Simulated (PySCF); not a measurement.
H$_{2}$BrClGaN (SMILES [NH2][Ga]([Cl])[Br]), singlet, at a GFN2-xTB geometry (such geometries of metal compounds can be far from the true shape).

The PySCF input:
```python
from pyscf import gto, scf, dft, solvent

mol = gto.Mole()
mol.atom = '''
    Ga    0.05835863    0.28909442   -0.52805083
    Cl    2.03241099    0.08575058   -1.13174388
    Br   -0.71048048   -0.64371806    1.39573667
    N    -1.18326477    1.31319099   -1.38945284
    H    -2.17476370    1.25107328   -1.18925134
    H    -1.03567082    1.66703498   -2.32614064
'''
mol.basis = '6-31g'
mol.verbose = 4
mol.build()

mf = dft.RKS(mol)
mf.xc = 'pbe'
mf = mf.PCM()
mf.with_solvent.method = 'COSMO'
mf.with_solvent.eps = 32.613
mf.kernel()
mf.analyze()
```

Task: What does this run give for the HOMO-LUMO gap, total energy, HOMO energy, number of basis functions, dipole moment?

Result: 
- HOMO-LUMO gap: 4.02 eV
- total energy: -5013.5915 Eh
- HOMO energy: -6.06 eV
- number of basis functions: 80
- dipole moment: 3.84 D

Task: Roughly what does it cost on one core?

Result: roughly 40 core-seconds.
